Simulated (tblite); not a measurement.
A geometry optimisation, step by step.

C3H11Ge2NS.
SMILES with atom numbers: `[CH2:1]=[CH:2][CH2:3][GeH2:4][Ge@@H:5]([NH2:6])[SH:7]` (hydrogens: H8, H9 on C1; H10 on C2; H11, H12 on C3; H13, H14 on Ge4; H15 on Ge5; H16, H17 on N6; H18 on S7)

Computed with GFN2-xTB (tblite), gas phase: L-BFGS steps from a force-field or distance-geometry start until the largest atomic force falls under 0.01 eV/Å. 6 of its 121 geometries are shown.

Step 0: E = -599.5100 eV, largest atomic force 1.495 eV/Å
```
atom  x, y, z in Å  |  force x, y, z in eV/Å
C1     -3.523    0.069   -0.863   -0.481   0.052  -0.425
C2     -2.551   -0.012    0.019    0.279   0.310   0.351
C3     -1.205    0.620   -0.156   -0.885  -0.421  -0.309
Ge4     0.072   -0.846   -0.136    0.571  -0.629  -0.038
Ge5     2.165    0.084   -0.809   -0.362  -0.148  -0.095
N6      2.663    1.455    0.338    1.046   0.447  -0.382
S7      3.756   -1.461   -0.815    0.416  -1.179   0.107
H8     -3.409    0.638   -1.801   -0.291  -0.514   0.680
H9     -4.453   -0.440   -0.615    0.135   0.314  -0.566
H10    -2.727   -0.580    0.934    0.219   0.205  -0.129
H11    -1.001    1.302    0.666    0.082   0.206  -0.186
H12    -1.168    1.093   -1.154    0.044   0.170   0.612
H13    -0.306   -1.935   -1.189   -0.011   0.287   0.555
H14     0.170   -1.498    1.259   -0.166  -0.005  -0.419
H15     2.017    0.649   -2.265    0.202  -0.019   0.210
H16     3.584    1.218    0.784   -1.100   0.691  -0.571
H17     2.705    2.390   -0.141    0.234  -1.238   0.805
H18     3.202   -2.740   -0.599    0.069   1.471  -0.201
```

Step 24: E = -599.9787 eV, largest atomic force 0.048 eV/Å
```
atom  x, y, z in Å  |  force x, y, z in eV/Å
C1     -3.588    0.054   -0.856   -0.018   0.010  -0.020
C2     -2.623    0.005    0.046   -0.023   0.004   0.012
C3     -1.266    0.577   -0.142   -0.047   0.006  -0.003
Ge4     0.104   -0.862   -0.168    0.045   0.012  -0.004
Ge5     2.264    0.029   -0.844    0.026  -0.020  -0.006
N6      2.727    1.411    0.273   -0.018  -0.037  -0.025
S7      3.927   -1.464   -0.818   -0.018   0.000   0.043
H8     -3.451    0.546   -1.805    0.019   0.004  -0.004
H9     -4.558   -0.380   -0.685    0.031  -0.014   0.023
H10    -2.790   -0.499    0.991    0.004   0.030   0.008
H11    -1.012    1.254    0.678   -0.015  -0.021  -0.002
H12    -1.208    1.141   -1.074   -0.026   0.014  -0.008
H13    -0.361   -1.985   -1.076    0.021   0.015  -0.011
H14     0.145   -1.534    1.190    0.032  -0.009   0.000
H15     2.221    0.617   -2.269   -0.025   0.014   0.012
H16     3.564    1.274    0.822   -0.005  -0.010   0.015
H17     2.770    2.333   -0.137    0.007   0.000  -0.014
H18     3.128   -2.510   -0.666    0.011   0.000  -0.016
```

Step 48: E = -599.9941 eV, largest atomic force 0.183 eV/Å
```
atom  x, y, z in Å  |  force x, y, z in eV/Å
C1     -3.576   -0.008   -0.839   -0.038   0.041   0.018
C2     -2.635    0.028    0.087   -0.008   0.014  -0.041
C3     -1.288    0.610   -0.123    0.075  -0.056   0.019
Ge4     0.105   -0.822   -0.191   -0.119   0.041   0.023
Ge5     2.276    0.035   -0.830   -0.039   0.021  -0.178
N6      2.699    1.463    0.223    0.001   0.023   0.041
S7      3.891   -1.482   -0.600    0.136  -0.011   0.029
H8     -3.431    0.421   -1.815    0.061   0.016  -0.079
H9     -4.542   -0.439   -0.657   -0.088  -0.072   0.045
H10    -2.820   -0.400    1.064    0.029  -0.013   0.021
H11    -1.027    1.278    0.698    0.016   0.041  -0.008
H12    -1.252    1.175   -1.059    0.007  -0.034   0.077
H13    -0.362   -1.894   -1.155    0.013  -0.026  -0.008
H14     0.180   -1.574    1.128   -0.036   0.039  -0.040
H15     2.307    0.540   -2.292   -0.014   0.023   0.074
H16     3.375    1.251    0.942    0.021   0.017   0.118
H17     2.988    2.321   -0.222    0.014   0.024  -0.087
H18     3.105   -2.498   -0.901   -0.032  -0.089  -0.023
```

Step 72: E = -600.0453 eV, largest atomic force 0.132 eV/Å
```
atom  x, y, z in Å  |  force x, y, z in eV/Å
C1     -3.562   -0.086   -0.800    0.034  -0.021   0.006
C2     -2.634    0.063    0.130   -0.007  -0.021   0.033
C3     -1.301    0.677   -0.103   -0.072  -0.006  -0.018
Ge4     0.067   -0.770   -0.223   -0.003   0.011   0.011
Ge5     2.296   -0.001   -0.780   -0.010   0.028  -0.129
N6      2.696    1.530    0.120    0.047   0.030  -0.003
S7      3.904   -1.559   -0.546   -0.026  -0.009  -0.008
H8     -3.409    0.262   -1.811   -0.022   0.003   0.053
H9     -4.507   -0.561   -0.592    0.045   0.039  -0.012
H10    -2.804   -0.307    1.133   -0.030   0.007   0.002
H11    -1.023    1.348    0.713   -0.026  -0.051  -0.031
H12    -1.309    1.250   -1.030    0.088  -0.017  -0.021
H13    -0.375   -1.785   -1.261   -0.011   0.022   0.023
H14     0.063   -1.586    1.056   -0.017   0.008  -0.001
H15     2.382    0.499   -2.228   -0.014  -0.020  -0.005
H16     2.880    1.459    1.111   -0.040  -0.020   0.027
H17     3.442    2.075   -0.291    0.027   0.009   0.043
H18     3.186   -2.501   -1.139    0.037   0.008   0.031
```

Step 96: E = -600.0621 eV, largest atomic force 0.029 eV/Å
```
atom  x, y, z in Å  |  force x, y, z in eV/Å
C1     -3.569   -0.085   -0.789    0.002   0.002  -0.003
C2     -2.637    0.061    0.137   -0.003   0.004   0.011
C3     -1.305    0.669   -0.107   -0.009   0.007  -0.005
Ge4     0.077   -0.761   -0.226    0.005  -0.028  -0.005
Ge5     2.289    0.021   -0.852   -0.008  -0.009  -0.009
N6      2.704    1.530    0.082    0.012  -0.005   0.022
S7      3.934   -1.495   -0.599    0.003  -0.014  -0.007
H8     -3.416    0.259   -1.799   -0.011   0.007  -0.006
H9     -4.521   -0.540   -0.576    0.011  -0.003   0.002
H10    -2.812   -0.296    1.144    0.001  -0.001   0.010
H11    -1.032    1.350    0.700    0.003  -0.004   0.002
H12    -1.300    1.229   -1.042    0.006   0.005  -0.013
H13    -0.392   -1.792   -1.231    0.003  -0.006  -0.012
H14     0.106   -1.562    1.063    0.012   0.017   0.008
H15     2.365    0.522   -2.298    0.003  -0.003   0.002
H16     2.684    1.444    1.091   -0.015   0.013  -0.005
H17     3.585    1.961   -0.165   -0.007   0.014   0.006
H18     3.231   -2.510   -1.075   -0.009   0.004  -0.001
```

Step 120: E = -600.0644 eV, largest atomic force 0.009 eV/Å
```
atom  x, y, z in Å  |  force x, y, z in eV/Å
C1     -3.568   -0.073   -0.781    0.002  -0.002   0.002
C2     -2.621    0.061    0.132    0.000   0.000  -0.001
C3     -1.289    0.662   -0.127   -0.002   0.002  -0.002
Ge4     0.091   -0.771   -0.237    0.000   0.002   0.000
Ge5     2.292    0.024   -0.870   -0.001   0.004   0.001
N6      2.680    1.523    0.088    0.003   0.007   0.004
S7      3.925   -1.508   -0.632    0.005  -0.005  -0.001
H8     -3.431    0.279   -1.790   -0.002   0.004   0.001
H9     -4.517   -0.528   -0.557   -0.001   0.000   0.004
H10    -2.782   -0.303    1.139   -0.003   0.001   0.000
H11    -1.007    1.345    0.676    0.003   0.000  -0.003
H12    -1.288    1.218   -1.064   -0.002  -0.006  -0.006
H13    -0.379   -1.835   -1.208   -0.002  -0.001  -0.004
H14     0.147   -1.528    1.077   -0.001   0.000   0.004
H15     2.383    0.544   -2.307    0.000   0.002  -0.001
H16     2.601    1.446    1.094   -0.001  -0.007   0.004
H17     3.567    1.966   -0.113   -0.002  -0.003  -0.004
H18     3.186   -2.517   -1.062    0.004   0.003   0.002
```

Q: Summarise the path.

A: The energy falls by 12.78 kcal/mol from step 0 to step 120; nine tenths of that is first reached at step 57. It rises by more than 0.2 meV at steps 56, 59 and 62. The largest force goes from 1.495 to 0.009 eV/Å. Among the bonds S7–H18 changes most, from 1.410 to 1.323 Å; the atoms move by 0.411 Å rms after alignment.

What follows is the cost of the whole relaxation. The run took 1.9 s on one thread of an Arm Neoverse N1, no GPU, on a shared host.
